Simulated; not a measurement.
C3H7ClZn (`C[CH](C)[Zn][Cl]`), one more setting.

```yaml
crystal:
  periodic: [false, false, false]
  atoms:
    - {symbol: C, position_ang: [-1.222720, -0.497317, 0.477655]}
    - {symbol: C, position_ang: [0.077534, 0.282304, 0.310841]}
    - {symbol: C, position_ang: [1.254483, -0.651782, 0.048927]}
    - {symbol: Zn, position_ang: [-0.071995, 1.671472, -1.054778]}
    - {symbol: Cl, position_ang: [-0.233527, 3.174543, -2.532727]}
    - {symbol: H, position_ang: [-2.068630, 0.146136, 0.731908]}
    - {symbol: H, position_ang: [-1.488408, -1.046310, -0.430448]}
    - {symbol: H, position_ang: [-1.123797, -1.239618, 1.280076]}
    - {symbol: H, position_ang: [0.272631, 0.829029, 1.241154]}
    - {symbol: H, position_ang: [2.207745, -0.120500, -0.008288]}
    - {symbol: H, position_ang: [1.132468, -1.209777, -0.884020]}
    - {symbol: H, position_ang: [1.341215, -1.393279, 0.853497]}
basis:
  gaussian: {orbitals: def2-SVP, fitting: {mean_field: cc-pVTZ-jkfit}}
magnetization: {spin_polarized: true, initial_magnetization: 0}
hamiltonian: {xc: {name: B2PLYP}}
output: {forces: true}
```

```sh
$ dft run in.yaml --threads 4 --pin off --events-out ev --progress --plain --max-ram 11315MiB
```

Output, abridged:

```
Functional definition: B2PLYP
Error: <dir> the basis set cc-pVTZ-JKFIT has no functions for Zn
```
